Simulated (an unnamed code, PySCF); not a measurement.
Process, species as SMILES: ClC(Cl)Cl -> Cl[C-](Cl)Cl + H+
Geometries: B3LYP-D3(BJ)/def2-TZVP minima from the unnamed code.

Quantity: gas-phase deprotonation energy (enthalpy at 298 K, with B3LYP-D3(BJ) rigid-rotor harmonic-oscillator terms from PySCF), in eV. Correlated levels leave the core frozen unless marked. No spin-orbit coupling. Non-relativistic. Anions need diffuse functions: aug- sets have them; def2-D sets add few; the other sets have none. Basis-set limits of correlation are two-point, X^-3; Hartree-Fock from the larger set. The bracket is a focal-point correction in the basis named.

| level | program | gas-phase deprotonation energy (eV) |
|---|---|---|
| SVWN5/def2-TZVPD | unnamed code | 15.29 |
| BLYP/def2-TZVPD | unnamed code | 15.22 |
| B3LYP-D3(BJ)/def2-TZVPD | unnamed code + dftd3 | ___ |
| PBE0-D4/def2-TZVP | unnamed code + dftd4 | 15.78 |
| PBE0/def2-TZVP | unnamed code | 15.78 |
| HSE06-D4/def2-TZVPD | unnamed code + dftd4 | ___ |
| SCS-MP2/aug-cc-pV(D+d)Z | unnamed code | 15.57 |
| CCSD/aug-cc-pV(T+d)Z | unnamed code | ___ |
| CCSD(T) with core electrons (1s frozen past Ne)/cc-pwCVTZ | unnamed code | 15.89 |
| RI-MP2/CBS(aug-cc-pV(T+d)Z,aug-cc-pV(Q+d)Z)+[CCSD(T)-MP2]/aug-cc-pV(T+d)Z | unnamed code | ___ |

Question: What belongs in the gaps?

Answer: 
- B3LYP-D3(BJ)/def2-TZVPD, gas-phase deprotonation energy (eV): 15.53
- HSE06-D4/def2-TZVPD, gas-phase deprotonation energy (eV): 15.64
- CCSD/aug-cc-pV(T+d)Z, gas-phase deprotonation energy (eV): 15.79
- RI-MP2/CBS(aug-cc-pV(T+d)Z,aug-cc-pV(Q+d)Z)+[CCSD(T)-MP2]/aug-cc-pV(T+d)Z, gas-phase deprotonation energy (eV): 15.59
